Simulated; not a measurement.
All-electron atom: Ac3+ in [Rn].

All-electron calculation, Dirac Kohn-Sham, PBEsol, spin-unpolarised, spherical densities, finite nucleus; Fermi nuclear charge, rms radius 5.6697 fm. Program: a radial shooting solver on a logarithmic mesh with Libxc functionals.

Energy parts (eV):
part                       energy
total                  -701121.00
kinetic                 843261.15
electron-nucleus      -1793982.82
Hartree                 261661.97
exchange-correlation    -12061.30

Orbitals (lengths in bohr, moments of r in powers of bohr; <r^-3> diverges for s and p1/2):
| orbital | occ. | eigenvalue (eV) | <r^4> | <r^-3> |
|---|---|---|---|---|
| 1s1/2 | 2 | -106744.3 | 2.339e-07 | - |
| 2s1/2 | 2 | -19705.20 | 0.00003226 | - |
| 2p1/2 | 2 | -18998.38 | 0.00001860 | - |
| 2p3/2 | 4 | -15750.61 | 0.00003336 | 31320 |
| 3s1/2 | 2 | -4929.248 | 0.001151 | - |
| 3p1/2 | 2 | -4604.502 | 0.0009808 | - |
| 3p3/2 | 4 | -3863.008 | 0.001503 | 7656 |
| 3d3/2 | 4 | -3335.961 | 0.0009605 | 1358 |
| 3d5/2 | 6 | -3182.904 | 0.001087 | 1064 |
| 4s1/2 | 2 | -1240.488 | 0.02387 | - |
| 4p1/2 | 2 | -1095.081 | 0.02450 | - |
| 4p3/2 | 4 | -905.0406 | 0.03635 | 1979 |
| 4d3/2 | 4 | -669.8675 | 0.03912 | 326.3 |
| 4d5/2 | 6 | -634.6234 | 0.04373 | 249.2 |
| 4f5/2 | 6 | -326.3455 | 0.05058 | 59.83 |
| 4f7/2 | 8 | -317.4679 | 0.05346 | 56.22 |
| 5s1/2 | 2 | -283.1333 | 0.4603 | - |
| 5p1/2 | 2 | -228.2508 | 0.5664 | - |
| 5p3/2 | 4 | -185.4998 | 0.8520 | 443.0 |
| 5d3/2 | 4 | -105.2174 | 1.573 | 58.37 |
| 5d5/2 | 6 | -99.0251 | 1.783 | 43.97 |
| 6s1/2 | 2 | -61.9033 | 11.34 | - |
| 6p1/2 | 2 | -46.4480 | 18.08 | - |
| 6p3/2 | 4 | -39.3709 | 27.90 | 72.14 |

The highest occupied level is 6p3/2 at -39.371 eV. The density falls to 0.001 e/bohr^3 at r = 3.69 bohr. Summed over all electrons, <r^2> = 51.94 bohr^2, which gives a Langevin (diamagnetic) susceptibility term of -41.1 x 10^-6 cm^3/mol. The electron density at the nucleus is 4.839e+06 e/bohr^3.

Timing: the calculation behind this took 0.21 s of wall time on one thread (processor not recorded).
